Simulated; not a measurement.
Input for Al2(mu-F)2(Cl)4 (Al2Cl4F2), SMILES [Cl][Al]([F])[Cl].[Cl][Al]([F])[Cl] (of the two monomers; the molecule is their bridged dimer), neutral, multiplicity 1, PBE0/def2-SVPD. Geometry optimised at B3LYP-D3(BJ)/def2-SVP. The isomer is the one that the SMILES or the coordinates give; other isomers of the formula were not compared.

Input:
```yaml
crystal:
  periodic: [false, false, false]
  atoms:
    - {symbol: Al, position_ang: [-0.00000000, 0.00000000, 1.40504190]}
    - {symbol: Al, position_ang: [0.00000000, -0.00000000, -1.40504190]}
    - {symbol: F, position_ang: [1.17231308, 0.00000000, 0.00000000]}
    - {symbol: Cl, position_ang: [0.00000000, 1.84463828, 2.36691828]}
    - {symbol: Cl, position_ang: [0.00000000, -1.84463826, 2.36691830]}
    - {symbol: F, position_ang: [-1.17231308, -0.00000000, -0.00000000]}
    - {symbol: Cl, position_ang: [-0.00000000, 1.84463826, -2.36691830]}
    - {symbol: Cl, position_ang: [-0.00000000, -1.84463828, -2.36691828]}
basis:
  gaussian:
    orbitals: def2-SVPD
hamiltonian:
  xc: {name: PBE0}
```

Output:

```
WARN dft: RAYON_NUM_THREADS=2 ignored (pool sized by the plan → 2); use --threads N
Functional definition: PBE0
integrals: 0.26 GiB planned
2004 factors; their error is unknown
mean field: 1.99 GiB planned
mean field evaluation 1: about -68677.4427 eV, gradient 4.4e1 eV
mean field evaluation 2: about -68675.6766 eV, gradient 5.7e1 eV
mean field evaluation 4: about -68680.7888 eV, gradient 1.0e0 eV
mean field evaluation 8: about -68681.2476 eV, gradient 2.3e-2 eV
mean field -68681.24762426 eV, -2523.9892963699 hartree, gradient 2.0e-5 eV, S^2 0.000000; 0 other end points of the search recorded, 0 dependent functions left out
reference -68681.24767006 eV, -2523.9892980531 hartree; 56, 56 occupied and 146, 146 virtual orbitals, 2004 factors
Total energy: -68681.24767006 eV, -2523.9892980531 hartree
```

Self-consistency was reached.
